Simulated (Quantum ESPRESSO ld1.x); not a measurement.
The numbers below are computed, except where a source is named.
Np LXXV, 19 electrons, occupied as [Ar] 3d1 (the NIST ground configuration).

Code: ld1.x of Quantum ESPRESSO 7.5. Model: Dirac Kohn-Sham, LDA (Slater exchange, Perdew-Zunger correlation), spin-unpolarised, spherical densities, point nucleus; open shells are shared between the two j in proportion to 2j + 1.

Energy parts (hartree):
total: -22278.93
kinetic: 28782.62
electron-nucleus: -52995.03
Hartree: 2172.73
exchange-correlation: -239.25

Orbitals (lengths in bohr, moments of r in powers of bohr):
orbital,occ.,eigenvalue (hartree),<1/r>
1s1/2,2,-4600.82,125.5
2s1/2,2,-1045.88,32.00
2p1/2,2,-1019.02,31.82
2p3/2,4,-868.526,23.25
3s1/2,2,-407.627,12.36
3p1/2,2,-397.361,12.24
3p3/2,4,-357.619,9.901
3d3/2,0.4,-344.384,9.758
3d5/2,0.6,-335.856,9.291
4s1/2,0,-212.660,6.304
4p1/2,0,-208.220,6.243
4p3/2,0,-192.826,5.342

The highest occupied level is 3d5/2 at -9139.1 eV. For comparison, the ionisation energy in NIST's Atomic Spectra Database is 9450 eV (theoretical). In exact Kohn-Sham theory the highest level is minus the ionisation energy; the functional's error, spin-orbit coupling or QED terms that a run lacks, the filling of open shells and the uncertainty of a tabulated value can all part the two. The density falls to 0.001 e/bohr^3 at r = 0.46 bohr. Summed over all electrons, <r^2> = 0.2230 bohr^2, which gives a Langevin (diamagnetic) susceptibility term of -0.177 x 10^-6 cm^3/mol.

Beside tabulated values, note that spin-unpolarised runs miss the spin-polarisation part of the exchange energy of open shells.

Time and hardware: the run behind this took 1 s of wall time on one thread (processor not recorded).
